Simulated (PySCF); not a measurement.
H$_{3}$Si$_{2}$, charge +1, singlet, at a GFN2-xTB geometry (a state made from the parent by changing its charge); MP2/6-311G** in PySCF.

Input for PySCF:
```python
from pyscf import gto, scf, mp

mol = gto.Mole()
mol.atom = '''
    Si    1.07050574   -0.62452841    0.04133727
    Si   -0.94568308    0.49751882   -0.02880908
    H     2.02584760    0.51745803   -0.11524865
    H    -1.73768766    1.74724446   -0.12454343
    H    -2.03567727   -0.48656811    0.06439735
'''
mol.basis = '6-311g**'
mol.charge = 1
mol.verbose = 4
mol.build()

mf = scf.RHF(mol)
mf.kernel()

pt = mp.MP2(mf)
pt.kernel()
print('E(MP2) = %.10f' % pt.e_tot)
```

### Question
Predict the main parts of the log of this PySCF run.

### Answer

```
PySCF version 2.14.0

[INPUT] verbose = 4
[INPUT] num. atoms = 5
[INPUT] num. electrons = 30
[INPUT] charge = 1
[INPUT] spin (= nelec alpha-beta = 2S) = 0
[INPUT] symmetry False subgroup None
[INPUT] Mole.unit = angstrom
[INPUT] Symbol           X                Y                Z      unit          X                Y                Z       unit  Magmom
[INPUT]  1 Si     1.070505740000  -0.624528410000   0.041337270000 AA    2.022962663375  -1.180187651910   0.078116119037 Bohr   0.0
[INPUT]  2 Si    -0.945683080000   0.497518820000  -0.028809080000 AA   -1.787082021835   0.940174311617  -0.054441271101 Bohr   0.0
[INPUT]  3 H      2.025847600000   0.517458030000  -0.115248650000 AA    3.828297134107   0.977853957657  -0.217788384726 Bohr   0.0
[INPUT]  4 H     -1.737687660000   1.747244460000  -0.124543430000 AA   -3.283753767436   3.301813502064  -0.235352973314 Bohr   0.0
[INPUT]  5 H     -2.035677270000  -0.486568110000   0.064397350000 AA   -3.846872518302  -0.919480468847   0.121693354648 Bohr   0.0

nuclear repulsion = 67.2923368019927
number of shells = 36
number of NR pGTOs = 114
number of NR cGTOs = 70
basis = 6-311g**
ecp = {}

******** <class 'pyscf.scf.hf.RHF'> ********
method = RHF
initial guess = minao
damping factor = 0
level_shift factor = 0
DIIS = <class 'pyscf.scf.diis.CDIIS'>
diis_start_cycle = 1
diis_space = 8
diis_damp = 0
SCF conv_tol = 1e-09
SCF conv_tol_grad = None
SCF max_cycles = 50
direct_scf = True
direct_scf_tol = 1e-13
Set gradient conv threshold to 3.16228e-05
Initial guess from minao.
init E= -579.207380394458
  HOMO = -0.205936718257465  LUMO = -0.146701934178398  gap/eV = 1.61186
cycle= 1 E= -579.171918403077  delta_E= 0.0355  |g|= 0.355  |ddm|= 1.67
  HOMO = -0.575137824759287  LUMO = -0.319195272383718  gap/eV = 6.96455
cycle= 2 E= -579.231480267924  delta_E= -0.0596  |g|= 0.104  |ddm|= 0.65
  HOMO = -0.541403744995348  LUMO = -0.263513618340574  gap/eV = 7.56178
cycle= 3 E= -579.234222377013  delta_E= -0.00274  |g|= 0.025  |ddm|= 0.138
  HOMO = -0.537125573781885  LUMO = -0.258131327183943  gap/eV = 7.59182
cycle= 4 E= -579.234574429797  delta_E= -0.000352  |g|= 0.00576  |ddm|= 0.0553
  HOMO = -0.53814656602639  LUMO = -0.259424701901168  gap/eV = 7.58441
cycle= 5 E= -579.234601179403  delta_E= -2.67e-05  |g|= 0.00125  |ddm|= 0.0159
  HOMO = -0.538332914688928  LUMO = -0.25955962092716  gap/eV = 7.58581
cycle= 6 E= -579.234602968368  delta_E= -1.79e-06  |g|= 0.000351  |ddm|= 0.00463
  HOMO = -0.538354068648293  LUMO = -0.259570885457363  gap/eV = 7.58608
cycle= 7 E= -579.234603175402  delta_E= -2.07e-07  |g|= 0.000136  |ddm|= 0.00154
  HOMO = -0.538353979201251  LUMO = -0.259572027351242  gap/eV = 7.58604
cycle= 8 E= -579.23460322825  delta_E= -5.28e-08  |g|= 8.64e-05  |ddm|= 0.000518
  HOMO = -0.538353291555549  LUMO = -0.259571201071821  gap/eV = 7.58605
cycle= 9 E= -579.234603263597  delta_E= -3.53e-08  |g|= 4.63e-05  |ddm|= 0.000499
  HOMO = -0.538353013769261  LUMO = -0.259573084407369  gap/eV = 7.58599
cycle= 10 E= -579.234603276785  delta_E= -1.32e-08  |g|= 1.16e-05  |ddm|= 0.000463
  HOMO = -0.538353212230099  LUMO = -0.259572071539817  gap/eV = 7.58602
cycle= 11 E= -579.234603277242  delta_E= -4.57e-10  |g|= 3.5e-06  |ddm|= 8.04e-05
  HOMO = -0.538353042451866  LUMO = -0.259572016213385  gap/eV = 7.58602
Extra cycle  E= -579.23460327726  delta_E= -1.83e-11  |g|= 2.08e-06  |ddm|= 7.65e-06
converged SCF energy = -579.23460327726

******** <class 'pyscf.mp.mp2.RMP2'> ********
nocc = 15, nmo = 70
E(RMP2) = -579.638878550374  E_corr = -0.404275273113236
E(SCS-RMP2) = -579.645790302745  E_corr = -0.41118702548495
E_corr(same-spin) = -0.0853191949049234
E_corr(oppo-spin) = -0.318956078208313
E(MP2) = -579.6388785504
```
